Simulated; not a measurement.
Reaction (redistribution): `[F][Mo]([F])([F])(=[S])[Cl]` + `[CH3][Al]([F])[I]` → `[F][Mo]([F])([F])([F])=[S]` + `[CH3][Al]([Cl])[I]`

Computed with an electronic-structure code on PBE0-D4/def2-TZVP structures; ΔE is electronic, products minus reactants. CCSD(T)/CBS is the MP2 limit (def2-TZVPP, def2-QZVPP) plus CCSD(T) − MP2 in def2-TZVPP, frozen cores. DFT in def2-TZVPP. def2 core potentials past Kr. For I, Mo outer-core shells are correlated without core-valence functions, which leaves a few kJ/mol of doubt a bond.

```json
{"level": "PBE-QIDH", "ΔE (kJ/mol)": "16.1"}
{"level": "PBE0", "ΔE (kJ/mol)": "7.7"}
{"level": "MP2/def2-SVP", "ΔE (kJ/mol)": "18.1"}
{"level": "MP2/CBS(def2)", "ΔE (kJ/mol)": "34.4"}
```

What does CCSD(T)/CBS give? (An estimate is asked.)

The calculation gave: +18.9 kJ/mol. The listed levels differ from it by -2.8, -11.2, -0.8, 15.5 kJ/mol.

Largest T1 diagnostic among the species: 0.024, so the coupled-cluster value is less sure than usual.

In def2-TZVPP, CCSD(T) changes the Hartree–Fock value by +11.8 kJ/mol (the triples alone add +2.2 kJ/mol) and MP2 changes it by +27.3 kJ/mol. Leaving LDA and LC-ωPBE aside and taking each functional with its dispersion term where it has one, the values, not all of them listed here, spread over 17.3 kJ/mol, from ωB97X-V to B2PLYP.

CCSD(T)/CBS has its own doubt, a few kJ/mol and more with outer-core shells, so smaller differences from it don't rank the levels.

Wall-clock times of runs on species here (6 to 7 atoms): LC-wPBE/def2-TZVPP single point (2 runs), 2.3 to 2.4 s each on 4 threads; PBE0-D4/def2-TZVP vibrational analysis (4 runs), 28 s to 2.1 min each on 2 to 4 threads. They ran on Arm Neoverse V2 or Intel Xeon Platinum 8488C (where recorded). Some hosts were shared with other jobs. The program was a development build.
